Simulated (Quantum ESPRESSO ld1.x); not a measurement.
The numbers below are computed, except where a source is named.
All-electron atom: the fermium ion Fm82+ in [Ar].

Level of theory: Dirac Kohn-Sham, PBEsol, spin-unpolarised, spherical densities, point nucleus (ld1.x of Quantum ESPRESSO 7.5).

Energy parts (eV):
| part | energy |
|---|---|
| total | -711492 |
| kinetic | 981616 |
| electron-nucleus | -1747165 |
| Hartree | 61402 |
| exchange-correlation | -7345 |

Orbitals (lengths in bohr, moments of r in powers of bohr):
orbital  occ.  eigenvalue (eV)      <r^2>      <r>       <r^4>
1s1/2       2          -150182  0.0002039  0.01197   1.229e-07
2s1/2       2         -34948.7   0.002920  0.04902  0.00001539
2p1/2       2         -34091.9   0.001971  0.03921   8.548e-06
2p3/2       4         -28152.9   0.003083  0.05033  0.00001853
3s1/2       2         -13698.8    0.01732   0.1226   0.0004495
3p1/2       2         -13378.9    0.01523   0.1138   0.0003647
3p3/2       4         -11783.8    0.01993   0.1310   0.0006065

The highest occupied level is 3p3/2 at -11783.8 eV. The density falls to 0.001 e/bohr^3 at r = 0.42 bohr. Summed over all electrons, <r^2> = 0.1673 bohr^2, which gives a Langevin (diamagnetic) susceptibility term of -0.133 x 10^-6 cm^3/mol.

The run behind this needed 0.6 s of wall time on one thread (processor not recorded).
